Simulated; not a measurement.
Task: Species: Bk. Configuration: [Rn] 5f9 7s2 (the NIST ground configuration). Method: scalar-relativistic Kohn-Sham, LDA (Slater exchange, VWN5 correlation), spin-polarised, spherical densities, finite nucleus; open shells are filled with parallel spins first (spin-orbit coupling, left out, can overturn this in heavy ions); Fermi nuclear charge, rms radius 5.82 fm (estimated from 0.836 A^(1/3) + 0.57 fm); computed with a radial shooting solver on a logarithmic mesh with Libxc functionals. Some entries of the table are withheld. Estimate them.

| orbital | occ. | eigenvalue (eV) | <r> (bohr) | <1/r> (bohr^-1) |
|---|---|---|---|---|
| 1s down | 1 | -131962.4 | 0.01261 | 135.1 |
| 1s up | 1 | -131962.4 | 0.01261 | 135.1 |
| 2s up | 1 | -25189.82 | 0.05288 | 31.90 |
| 2s down | 1 | -25189.79 | 0.05288 | 31.90 |
| 2p up | 3 | -20535.97 | 0.05001 | 25.85 |
| 2p down | 3 | -20535.93 | 0.05001 | 25.85 |
| 3s up | 1 | -6466.768 | 0.1366 | 11.70 |
| 3s down | 1 | -6466.187 | 0.1366 | 11.70 |
| 3p up | 3 | -5190.624 | 0.1420 | 10.02 |
| 3p down | 3 | -5190.018 | 0.1420 | 10.02 |
| 3d up | 5 | -4168.122 | 0.1295 | 9.235 |
| 3d down | 5 | -4167.630 | 0.1295 | 9.236 |
| 4s up | 1 | -1696.187 | 0.2941 | 5.127 |
| 4s down | 1 | -1695.757 | 0.2941 | 5.127 |
| 4p up | 3 | -1279.997 | 0.3190 | 4.446 |
| 4p down | 3 | -1279.597 | 0.3190 | 4.446 |
| 4d up | 5 | -891.2871 | 0.3300 | 4.014 |
| 4d down | 5 | -890.8469 | 0.3300 | 4.015 |
| 4f up | 7 | -490.4976 | 0.3215 | 3.677 |
| 4f down | 7 | -489.8847 | 0.3214 | 3.677 |
| 5s up | 1 | -385.5587 | 0.6013 | 2.357 |
| 5s down | 1 | -383.6855 | 0.6004 | 2.362 |
| 5p up | 3 | -253.2351 | 0.6800 | 2.015 |
| 5p down | 3 | -250.9092 | 0.6788 | 2.019 |
| 5d up | 5 | -122.4909 | 0.7899 | 1.684 |
| 5d down | 5 | -119.7979 | 0.7886 | 1.689 |
| 6s up | 1 | -55.5610 | 1.325 | 1.000 |
| 6s down | 1 | -53.0954 | 1.334 | 0.9922 |
| 6p up | 3 | -24.7092 | 1.677 | (1) |
| 6p down | 3 | -22.9180 | 1.704 | (2) |
| 5f up | 7 | -4.7993 | 1.231 | 1.102 |
| 7s up | 1 | -4.2447 | 3.891 | (3) |
| 7s down | 1 | -3.9877 | 4.001 | (4) |
| 5f down | 2 | -2.2692 | 1.292 | 1.074 |

Result: 
(1) 6p up <1/r> (bohr^-1): 0.7720
(2) 6p down <1/r> (bohr^-1): 0.7585
(3) 7s up <1/r> (bohr^-1): 0.3209
(4) 7s down <1/r> (bohr^-1): 0.3114

Cost: the run behind this took 2.6 s on one thread (processor not recorded).
